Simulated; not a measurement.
The same substitution along the group O, S, Se, Te.

Calculated with an electronic-structure code (gas phase, PBE0-D4/def2-TZVP geometries, no zero-point term in ΔE). CCSD(T)/CBS is the MP2 limit (def2-TZVPP, def2-QZVPP) plus CCSD(T) − MP2 in def2-TZVPP, frozen cores. Elements past krypton have def2 core potentials. For Te outer-core shells are correlated without core-valence functions, which leaves a few kJ/mol of doubt a bond. One conformer a species, not always the lowest.

Problem. Order these by ΔE at CCSD(T)/CBS, lowest first. (An estimate is asked.)
A. `CCOC` + `C[SiH2]N[SiH3]` → `C[SiH2]N(C)[SiH3]` + `CCO`
B. `CCSC` + `C[SiH2]N[SiH3]` → `C[SiH2]N(C)[SiH3]` + `CCS`
C. `CC[Te]C` + `C[SiH2]N[SiH3]` → `C[SiH2]N(C)[SiH3]` + `CC[TeH]`

Solution. A (+3.1 kJ/mol), B (+37.7 kJ/mol), C (+53.7 kJ/mol).

Largest T1 diagnostic: 0.010, for `C[SiH2]N(C)[SiH3]`.

Wall times of runs on species here: PBE0-D4/def2-TZVP vibrational analysis (8 runs), 50 s to 5.2 min each. They ran on 2 to 4 threads of various AMD EPYC, Arm Neoverse and Intel Xeon processors (where recorded), plus one NVIDIA H100 GPU for one of the runs. Some shared hosts and GPUs; development build.
